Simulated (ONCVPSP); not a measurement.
## americium: one change to an ONCV potential, before and after

americium (Am), optimised norm-conserving Vanderbilt (ONCV), made with ONCVPSP 4.0.1 (PBEsol, scalar-relativistic). Core [Xe] 4f14 5d10, reference 5f7 6s2 6p6 7s2. Waves: 6s+7s: rc 2.35 bohr, ncon 5, nbas 9, qcut 4.8 1/bohr, 2 projectors; 6p: rc 1.60 bohr, ncon 4, nbas 8, qcut 5.6 1/bohr, 2 projectors, debl 2.7 Ha; d scattering state at 0.46 Ha: rc 2.55 bohr, ncon 4, nbas 7, qcut 4.1 1/bohr, 3 projectors, debl 2.1 Ha; 5f: rc 1.40 bohr, ncon 5, nbas 10, qcut 12.6 1/bohr, 2 projectors, debl 0.5 Ha. Local part: polynomial inside 1.05 bohr (lpopt 5, dvloc0 3 Ha). Core correction: Teter function fitted to the true core (icmod 2), fcfact 0.7.

In the d channel the program set the typed energies aside and used 0.050, 2.150, 4.250 Ha.

All-electron outer shells of the reference configuration (PBEsol, scalar-relativistic, ld1.x):

```json
{"shell": "6s", "level (eV)": "-50.89", "outermost node (bohr)": "0.73", "outermost maximum (bohr)": "1.26"}
{"shell": "6p", "level (eV)": "-22.90", "outermost node (bohr)": "0.83", "outermost maximum (bohr)": "1.52"}
{"shell": "7s", "level (eV)": "-3.91", "outermost node (bohr)": "1.66", "outermost maximum (bohr)": "3.43"}
{"shell": "5f", "level (eV)": "-2.56", "outermost node (bohr)": "0.41", "outermost maximum (bohr)": "0.96"}
```

Change: s: qcut 4; p: qcut 4.7; d: qcut 3.4; f: qcut 10.5.

Cutoffs: the cutoffs (Ha) at which the residual kinetic energy of the hardest occupied pseudo-wave falls to 1 and 0.1 mHa per electron; they do not see the model core or the augmentation charge, which bear on the density cutoff. Errors are all-electron minus pseudo energies relative to the spin-unpolarised reference configuration.

Q: How do hardness, ghosts and transferability respond?

A: The potential gets neither clearly harder nor softer (60 Ha and 68 Ha → 51 Ha and 87 Ha); both files keep a bound ghost (p, s); of the 3 tests that both files solve, the error grows in 1 and shrinks in 0 by more than 15 % and 0.3 meV (median size 11.8 → 12.0 meV); the range in which the p phases agree widens (upper end -0.5 → at the end of the scan).

```csv
quantity,base,changed
"cutoff, loose",60 Ha,51 Ha
"cutoff, tight",68 Ha,87 Ha
loose cutoff by channel,"s 9.6 Ha, p 16 Ha, f 60 Ha","s 9.1 Ha, p 40 Ha, f 51 Ha"
bound ghosts,"s, p","s, p"
GHOST(+) flags under 300 eV,d at 164.6 eV,d at 163.3 eV
tests with a reliable result,3 of 4,3 of 4
"error for 5f7 6s2 6p6 7s1, meV [ΔE 6.42 eV]",-4.6,-4.6
"error for 5f7 6s2 6p6 7s0, meV [ΔE 18.22 eV]",-12,-12
"error for 5f7 6s1 6p6 7s2, meV [ΔE 56.11 eV]",-120,-163
s: phases at 2.38 bohr within 0.05 rad from the reference energy up to (Ha; the scan ends near 5),4.3,4.0
p: phases at 1.62 bohr within 0.05 rad from the reference energy up to (Ha; the scan ends near 5),-0.5,to the end of the scan
d: phases at 2.59 bohr within 0.05 rad from the reference energy up to (Ha; the scan ends near 5),to the end of the scan,to the end of the scan
f: phases at 1.42 bohr within 0.05 rad from the reference energy up to (Ha; the scan ends near 5),to the end of the scan,to the end of the scan
"rms error of d²Exc/dni dnj with the model core, mHa",1.07,1.33
```

 A true bound ghost makes a file unfit for plane-wave use even where its test errors are small: the radial tests pick states by their node count and pass the ghost by.

The phases are scanned on a grid, which can step over a narrow ghost, so a range of agreement may be shorter than given.

Cost: two timed runs behind this took 7.1 s of wall time each, on one thread (processor not recorded).
